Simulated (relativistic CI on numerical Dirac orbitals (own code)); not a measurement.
# One change at a time: Cn⁵⁰⁺

Base calculation: Dirac-Coulomb-Breit CI, orbitals from a KLI potential per configuration, model QED, unscaled Slater integrals.

Configurations in the expansion (outside the closed core [Kr]): 4d¹⁰4f¹⁴5s², 4d¹⁰4f¹⁴5s5p, 4d¹⁰4f¹⁴5s5d, 4d¹⁰4f¹⁴5s5f, 4d¹⁰4f¹⁴5s5g, 4d¹⁰4f¹⁴5p5d, 4d¹⁰4f¹³5s²5p, 4d¹⁰4f¹⁴5s6s, 4d¹⁰4f¹³5s²5d, 4d¹⁰4f¹⁴5p5g, 4d¹⁰4f¹⁴5d5f, 4d¹⁰4f¹⁴5s6p, 4d¹⁰4f¹³5s²5f, 4d⁹4f¹⁴5s²5p, 4d¹⁰4f¹⁴5s6d, 4d¹⁰4f¹³5s²6s, 4d¹⁰4f¹⁴5p², 4d¹⁰4f¹³5p³, 4d¹⁰4f¹⁴5d², 4d¹⁰4f¹³5p5d², 4d¹⁰4f¹⁴5f², 4d¹⁰4f¹³5p5f², 4d¹⁰4f¹⁴5p5f, 4d¹⁰4f¹³5p²5f, 4d¹⁰4f¹⁴5g², 4d¹⁰4f¹³5p5g², 4d¹⁰4f¹⁴5d5g, 4d¹⁰4f¹³5p5d5g. Double excitations out of closed p, d and f shells are left out; levels of such configurations are missing from the list, as are those of other unlisted configurations, and high levels can miss mixing partners. These lack a partner that the ground configuration has and come out too high: 4d¹⁰4f¹³5s²5d, 4d⁹4f¹⁴5s²5p, 4d¹⁰4f¹³5s²6s, 4d¹⁰4f¹³5s²5f.

Variants: (1) Breit term removed. Shifts of the energy above 4d¹⁰4f¹⁴5s² ¹S0, in eV, for the lowest level and the first level of each name with at least 55 % of one term (blank where a level changes its place among those of its configuration and J or its character, or is not in the variant):

| Level | Base | Δ(1) |
| --- | --- | --- |
| 4d¹⁰4f¹⁴5s² ¹S0 | 0.000 | 0.000 |
| 4d¹⁰4f¹⁴5s5p ³P°0 | 101.722 | -1.861 |
| 4d¹⁰4f¹⁴5s5p ³P°1 | 109.727 | -1.815 |
| 4d¹⁰4f¹⁴5p² ³P0 | 228.185 | -3.673 |
| 4d¹⁰4f¹⁴5s5p ³P°2 | 380.335 | +0.927 |
| 4d¹⁰4f¹⁴5s5p ¹P°1 | 394.147 | +0.960 |
| 4d¹⁰4f¹³5s²5p ³D3 | 489.664 | -4.293 |
| 4d¹⁰4f¹⁴5p² ³P1 | 498.869 | -0.896 |
| 4d¹⁰4f¹⁴5p² ¹D2 | 500.561 | -0.819 |
| 4d¹⁰4f¹³5s²5p ³G3 | 526.982 | -3.212 |
| 4d¹⁰4f¹⁴5s5d ³D1 | 555.775 | +1.446 |
| 4d¹⁰4f¹⁴5s5d ³D2 | 559.660 | +1.469 |
| 4d¹⁰4f¹⁴5s5d ³D3 | 602.865 | +2.113 |
| 4d¹⁰4f¹⁴5s5d ¹D2 | 609.415 | +2.060 |
| 4d¹⁰4f¹⁴5p5d ³F°2 | 664.551 | -0.445 |
| 4d¹⁰4f¹³5s²5p ³G5 | 768.348 | -1.329 |
| 4d¹⁰4f¹³5s²5p ³F4 | 772.830 | -1.411 |
| 4d¹⁰4f¹⁴5p² ³P2 | 777.798 | +1.892 |
| 4d¹⁰4f¹⁴5p² ¹S0 | 785.580 | +1.849 |
| 4d¹⁰4f¹³5s²5p ³D1 | 804.123 | -0.537 |
| 4d¹⁰4f¹⁴5s5f ³F°2 | 812.846 | +2.583 |
| 4d¹⁰4f¹⁴5s5f ³F°3 | 813.594 | +2.629 |

At this charge energies of transitions that change n are usually good to better than 1 %, and those within a shell (Δn = 0) to a few per cent.

Ionisation energy from the two ground configurations alone: base 2511.56 eV; Breit term removed 2514.94 eV.

LS names give the leading component of a level, which can be under half, so a name can repeat, a term be missing and a line seem to break the LS rules.

Of two timed runs behind this, the shorter took 8.8 s of wall time and the longer 12 s, on one thread of Intel Xeon Platinum 8259CL (Skylake/Cascade Lake). The hosts were shared with other jobs, which can slow a run.
